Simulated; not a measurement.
Reaction (redistribution): `N[SiH]([AlH2])[SiH3]` + `CC(F)[SiH2]F` → `C[SiH](N)[AlH2]` + `F[SiH2]C(F)[SiH3]`

Program: an electronic-structure code. Geometries: PBE0-D4/def2-TZVP. ΔE: electronic, gas phase. CCSD(T)/CBS adds triple-zeta CCSD(T) − MP2 to the extrapolated MP2 energy (def2 sets, frozen cores). Functionals use def2-TZVPP. B3LYP here is the variant with VWN-RPA as its local correlation; programs differ in this. One conformer a species, not always the lowest.

Q: Is it downhill or uphill in electronic energy at CCSD(T)/CBS, and by how much? (An estimate is asked.)

A: The calculation gave: Downhill: ΔE = -14.5 kJ/mol.

Q: What do these levels give: r2SCAN-D4, PBE0-D4, B3LYP-D4, ωB97X-V, B2PLYP, HF/def2-TZVPP, SCS-MP2/def2-TZVPP, CCSD/def2-TZVPP, CCSD(T)/def2-TZVPP, HF/def2-QZVPP, SCS-MP2/def2-QZVPP, MP2/CBS(def2)? (An estimate is asked.)

A: the program gave: r2SCAN-D4 -9.0, PBE0-D4 -4.3, B3LYP-D4 -13.3, ωB97X-V -13.3, B2PLYP -15.8, HF/def2-TZVPP -17.3, SCS-MP2/def2-TZVPP -19.5, CCSD/def2-TZVPP -14.1, CCSD(T)/def2-TZVPP -13.3, HF/def2-QZVPP -17.8, SCS-MP2/def2-QZVPP -20.3, MP2/CBS(def2) -20.9 kJ/mol.

Largest T1 diagnostic among the species: 0.013.

Wall times of runs on species here (11 to 12 atoms): PBE0-D4/def2-TZVPP single point (4 runs), 2.3 to 3.7 s each; CCSD(T)/def2-TZVPP single point (4 runs), 1.8 to 3.3 min each. They ran on 4 threads of Arm Neoverse V1 or Arm Neoverse V2. The hosts were shared, and the program was a development build.
